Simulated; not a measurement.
Ar I, configuration [Ar] (the NIST ground configuration). Calculated with a radial shooting solver on a logarithmic mesh with Libxc functionals: Dirac Kohn-Sham, PBEsol, spin-unpolarised, spherical densities, point nucleus.

Unscreened Slater integrals over Kohn-Sham orbitals (cm^-1). Large and small components are both included.

integral          value
F0(3p3/2,3p3/2)  119830
F2(3p3/2,3p3/2)   58939
F0(3p3/2,3p1/2)  120210
G2(3p3/2,3p1/2)   59120
F0(3p3/2,3s1/2)  129220
G1(3p3/2,3s1/2)   84078
F0(3p3/2,2p3/2)  166080
F2(3p3/2,2p3/2)   27189
G0(3p3/2,2p3/2)   10562
G2(3p3/2,2p3/2)   10631
F0(3p1/2,3p1/2)  120590
F0(3p1/2,3s1/2)  129690
G1(3p1/2,3s1/2)   84523
F0(3p1/2,2p3/2)  167050
G2(3p1/2,2p3/2)   10684
F0(3s1/2,3s1/2)  140860
F0(3s1/2,2p3/2)  188690
G1(3s1/2,2p3/2)   13808
F0(2p3/2,2p3/2)  532460
F2(2p3/2,2p3/2)  247710

Run time: the run behind this took 0.08 s of wall time on one thread (processor not recorded).
